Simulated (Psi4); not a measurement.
H$_{4}$FGaS (SMILES S.[F][GaH2]), singlet, geometry from GFN2-xTB (such geometries of metal compounds can be far from the true shape); Psi4 1.11 with BLYP/6-31G, TDA.

Here is a job for Psi4.
```
memory 2 GB

molecule mol {
0 1
Ga    0.755697    0.218595   -0.214781
H     1.497124    0.824491    0.986218
H     1.319414   -0.801375   -1.216347
F    -0.444013    1.298334   -0.917527
S    -1.172590   -1.092284    0.889569
H    -1.710337    0.084941    1.214117
H    -1.775242   -1.092974   -0.301127
symmetry c1
}

set {
  basis 6-31g
  reference rks
  puream true
  save_jk true
  tdscf_states [5]
  tdscf_tda true
  d_convergence 1e-8
}

energy('td-blyp')
print_variables()
```

What the program printed (banner, timings and long lists left out):

```
   => Loading Basis Set <=

    Name: 6-31G
    Role: ORBITAL
    Keyword: BASIS

         ---------------------------------------------------------
                                   SCF
               by Justin Turney, Rob Parrish, Andy Simmonett
                          and Daniel G. A. Smith
                              RKS Reference
         ---------------------------------------------------------

  ==> Geometry <==

    Molecular point group: c1
    Full point group: C1

    Geometry (in Angstrom), charge = 0, multiplicity = 1:

       Center              X                  Y                   Z               Mass
    ------------   -----------------  -----------------  -----------------  -----------------
         GA           0.711421833800     0.187787815179    -0.189718867067    68.925573500000
         H            1.452848833800     0.793683815179     1.011280132933     1.007825032230
         H            1.275138833800    -0.832182184821    -1.191284867067     1.007825032230
         F           -0.488288166200     1.267526815179    -0.892464867067    18.998403162730
         S           -1.216865166200    -1.123091184821     0.914631132933    31.972071174400
         H           -1.754612166200     0.054133815179     1.239179132933     1.007825032230
         H           -1.819517166200    -1.123781184821    -0.276064867067     1.007825032230

  Running in c1 symmetry.

  Rotational constants: A =      0.30702  B =      0.09799  C =      0.07817 [cm^-1]
  Rotational constants: A =   9204.19255  B =   2937.56691  C =   2343.55069 [MHz]
  Nuclear repulsion =  268.949728570563195

  Charge       = 0
  Multiplicity = 1
  Electrons    = 60
  Nalpha       = 30
  Nbeta        = 30

  ==> Algorithm <==

  SCF Algorithm Type is DF.
  DIIS enabled.
  MOM disabled.
  Fractional occupation disabled.
  Guess Type is SAD.
  Energy threshold   = 1.00e-06
  Density threshold  = 1.00e-08
  Integral threshold = 1.00e-12

  ==> Primary Basis <==

  Basis Set: 6-31G
    Blend: 6-31G
    Number of shells: 31
    Number of basis functions: 57
    Number of Cartesian functions: 59
    Spherical Harmonics?: true
    Max angular momentum: 2

  ==> DFT Potential <==

   => LibXC <=

    Version 7.1.2
    S. Lehtola, C. Steigemann, M. J. T. Oliveira, and M. A. L. Marques,  SoftwareX 7, 1–5 (2018) (10.1016/j.softx.2017.11.002)

   => Composite Functional: BLYP <=

    BLYP GGA Exchange-Correlation Functional

[...]
  @DF-RKS Final Energy: -2424.93983679110806
    Total Energy =                      -2424.9398367911080641
[...]
     1        A->A (1 A)       0.20447         5.56379        -2424.73537      0.0011          0.0002          0.0072         -0.0029
     2        A->A (1 A)       0.20582         5.60067        -2424.73402      0.0061          0.0004         -0.0059          0.0024
     3        A->A (1 A)       0.23092         6.28354        -2424.70892      0.0003          0.0007          0.0003          0.0029
     4        A->A (1 A)       0.23277         6.33406        -2424.70706      0.0014          0.0000         -0.0004          0.0016
     5        A->A (1 A)       0.23699         6.44891        -2424.70284      0.0242          0.0269         -0.0006         -0.0039

Contributing excitations
Only contributions with abs(coeff) > 1.00e-01 will be printed:

Excited State    1 (1 A):   0.20447 au   222.84 nm f = 0.0011
  Sums of squares: Xssq =  1.000000e+00
     30a  ->  31a     0.996616 (99.324%)

Excited State    2 (1 A):   0.20582 au   221.37 nm f = 0.0061
  Sums of squares: Xssq =  1.000000e+00
     30a  ->  32a    -0.994258 (98.855%)

Excited State    3 (1 A):   0.23092 au   197.32 nm f = 0.0003
  Sums of squares: Xssq =  1.000000e+00
     29a  ->  31a     0.467210 (21.829%)
     29a  ->  32a    -0.879946 (77.430%)

Excited State    4 (1 A):   0.23277 au   195.74 nm f = 0.0014
  Sums of squares: Xssq =  1.000000e+00
     30a  ->  33a     0.995395 (99.081%)

Excited State    5 (1 A):   0.23699 au   192.26 nm f = 0.0242
  Sums of squares: Xssq =  1.000000e+00
     29a  ->  31a    -0.837016 (70.060%)
     29a  ->  32a    -0.451347 (20.371%)
     29a  ->  33a    -0.264190 ( 6.980%)

******************************************************************************************
**********                               WARNING                                **********
**********       The names of excited state variables changed between 1.5       **********
**********     and 1.6. For a quick solution, remove the symmetry specifier     **********
**********   from the variable name. For full details, see 'Notes on Psivars'   **********
**********                        in the documentation.                         **********
******************************************************************************************

  Variable Map:
  ----------------------------------------------------------------------------
[...]
  Array Variable Map:
  ----------------------------------------------------------------------------
[...]
[...]
```
